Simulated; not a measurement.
The numbers below are computed, except where a source is named.
Species: neutral mendelevium. Configuration: [Rn] 5f13 7s2 (the NIST ground configuration).

Level of theory: scalar-relativistic Kohn-Sham, PBEsol, spin-polarised, spherical densities, finite nucleus; open shells are filled with parallel spins first (spin-orbit coupling, left out, can overturn this in heavy ions); Fermi nuclear charge, rms radius 5.89 fm (estimated from 0.836 A^(1/3) + 0.57 fm); hard spherical wall at 10 bohr (a radial shooting solver on a logarithmic mesh with Libxc functionals).

Energy parts (hartree):
part                       energy
total                 -35600.2306
kinetic                43734.1120
electron-nucleus      -91865.7141
Hartree                13084.1882
exchange-correlation    -552.8166

Orbitals (lengths in bohr, moments of r in powers of bohr):
| orbital | occ. | eigenvalue (hartree) | <r> | <1/r> |
|---|---|---|---|---|
| 1s up | 1 | -5371.431 | 0.01181 | 146.7 |
| 1s down | 1 | -5371.431 | 0.01181 | 146.7 |
| 2s up | 1 | -1042.243 | 0.04952 | 34.65 |
| 2s down | 1 | -1042.242 | 0.04952 | 34.65 |
| 2p up | 3 | -833.9860 | 0.04751 | 27.27 |
| 2p down | 3 | -833.9858 | 0.04751 | 27.27 |
| 3s up | 1 | -270.6837 | 0.1281 | 12.64 |
| 3s down | 1 | -270.6784 | 0.1281 | 12.64 |
| 3p up | 3 | -214.0739 | 0.1346 | 10.60 |
| 3p down | 3 | -214.0682 | 0.1346 | 10.60 |
| 3d up | 5 | -171.8376 | 0.1231 | 9.712 |
| 3d down | 5 | -171.8330 | 0.1231 | 9.712 |
| 4s up | 1 | -72.46339 | 0.2749 | 5.542 |
| 4s down | 1 | -72.45978 | 0.2749 | 5.541 |
| 4p up | 3 | -54.04374 | 0.3004 | 4.739 |
| 4p down | 3 | -54.04062 | 0.3004 | 4.739 |
| 4d up | 5 | -37.95320 | 0.3103 | 4.272 |
| 4d down | 5 | -37.94970 | 0.3103 | 4.272 |
| 4f up | 7 | -21.78090 | 0.2995 | 3.933 |
| 4f down | 7 | -21.77560 | 0.2995 | 3.933 |
| 5s up | 1 | -16.67535 | 0.5560 | 2.573 |
| 5s down | 1 | -16.65953 | 0.5559 | 2.574 |
| 5p up | 3 | -10.74317 | 0.6320 | 2.177 |
| 5p down | 3 | -10.72345 | 0.6318 | 2.178 |
| 5d up | 5 | -5.20760 | 0.7294 | 1.829 |
| 5d down | 5 | -5.18529 | 0.7292 | 1.830 |
| 5f up | 7 | -0.20688 | 1.087 | 1.246 |
| 5f down | 6 | -0.18621 | 1.094 | 1.241 |
| 6s up | 1 | -2.27639 | 1.228 | 1.083 |
| 6s down | 1 | -2.25769 | 1.230 | 1.081 |
| 6p up | 3 | -0.93452 | 1.585 | 0.8162 |
| 6p down | 3 | -0.92188 | 1.590 | 0.8134 |
| 6d up | 0 | -0.00891 | 3.614 | 0.3628 |
| 6d down | 0 | -0.00668 | 3.661 | 0.3574 |
| 6f up | 0 | 0.16584 | 6.366 | 0.1715 |
| 6f down | 0 | 0.16578 | 6.367 | 0.1719 |
| 7s up | 1 | -0.14850 | 3.733 | 0.3317 |
| 7s down | 1 | -0.14714 | 3.748 | 0.3302 |
| 7p up | 0 | -0.01398 | 5.101 | 0.2329 |
| 7p down | 0 | -0.01359 | 5.111 | 0.2325 |

The highest occupied level is 7s down at -4.004 eV. Spin moment in Bohr magnetons: 1. The spin density at the nucleus is 0.14 e/bohr^3 (1s 0.01, 2s -0.93, 3s -5.39, 4s 4.62, 5s -16.72, 6s 15.07, 7s 3.48). The pressure on the wall is 0.0344 GPa. The density falls to 0.001 e/bohr^3 at r = 4.98 bohr. The electron density at the nucleus is 1.494e+07 e/bohr^3 (large components only).

Cost: the calculation behind this took 0.4 s of wall time on one thread (processor not recorded).
